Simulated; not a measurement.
Species: Fr IV. Configuration: [Hg] 6p4. Method: scalar-relativistic Kohn-Sham, r2SCAN, spin-polarised, spherical densities, finite nucleus; open shells are filled with parallel spins first (spin-orbit coupling, left out, can overturn this in heavy ions); meta-GGA in the generalised Kohn-Sham scheme; Fermi nuclear charge, rms radius 5.6951 fm; computed with a radial shooting solver on a logarithmic mesh with Libxc functionals.

Unscreened Slater integrals over Kohn-Sham orbitals (eV). They are taken over the spin-up orbitals.

| integral | value |
|---|---|
| F0(6p,6p) | 11.851 |
| F2(6p,6p) | 6.5435 |
| F0(6p,6s) | 12.810 |
| G1(6p,6s) | 8.1713 |
| F0(6p,5d) | 14.376 |
| F2(6p,5d) | 4.8440 |
| G1(6p,5d) | 1.6150 |
| G3(6p,5d) | 1.4848 |
| F0(6s,6s) | 14.191 |
| F0(6s,5d) | 16.705 |
| G2(6s,5d) | 3.0992 |
| F0(5d,5d) | 23.742 |
| F2(5d,5d) | 12.552 |
| F4(5d,5d) | 8.4884 |

Derived for the open shells (J is the average intra-shell exchange parameter used in DFT+U). 6p: J = F2/5 = 1.309 eV.

The calculation behind this took 0.36 s (wall time) on one thread (processor not recorded).
